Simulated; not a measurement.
Isoelectronic series with 4 electrons, all held in the configuration [He] 2s2, which need not be the ground one along the series. Method: scalar-relativistic Kohn-Sham, LDA (Slater exchange, Perdew-Wang correlation), spin-polarised, spherical densities, point nucleus; computed with a radial shooting solver on a logarithmic mesh with Libxc functionals. Total energies (hartree) and orbital eigenvalues (Ry) (* marks an orbital that is empty in some or all of the ions):

ion,E (hartree),3d*,3s*,2p*,2s,1s
S12+,-295.52234,-17.37324,-18.68965,-43.53433,-45.93593,-217.1784
Cr20+,-686.59047,-46.82791,-49.20267,-112.7897,-117.0613,-519.5193
Ge28+,-1245.52723,-90.58536,-94.51626,-214.7347,-221.8893,-955.6296
Zr36+,-1978.94596,-148.7309,-155.1526,-349.9762,-361.9310,-1530.445
Cd44+,-2896.02516,-221.3790,-231.8412,-519.3180,-539.3049,-2250.832
Ba52+,-4009.1240,-308.6739,-325.5646,-723.7689,-756.8855,-3126.043
Gd60+,-5334.7132,-410.7903,-437.6280,-964.5527,-1018.527,-4168.402
Hf68+,-6894.8096,-527.9339,-569.7642,-1243.123,-1329.412,-5394.362
Hg76+,-8719.2562,-660.3424,-724.3006,-1561.184,-1696.603,-6826.184
Ra84+,-10849.5213,-808.2857,-904.4330,-1920.708,-2129.974,-8494.725
Cm92+,-13345.4430,-972.0657,-1114.706,-2323.965,-2643.851,-10444.38
Rf100+,-16298.2839,-1152.015,-1361.926,-2773.545,-3260.224,-12742.62
Cn108+,-19859.2837,-1348.489,-1657.139,-3272.362,-4015.759,-15500.75

Run times: 13 timed runs behind this took 0.06 to 0.07 s of wall time each (median 0.07 s), on one thread (processor not recorded).
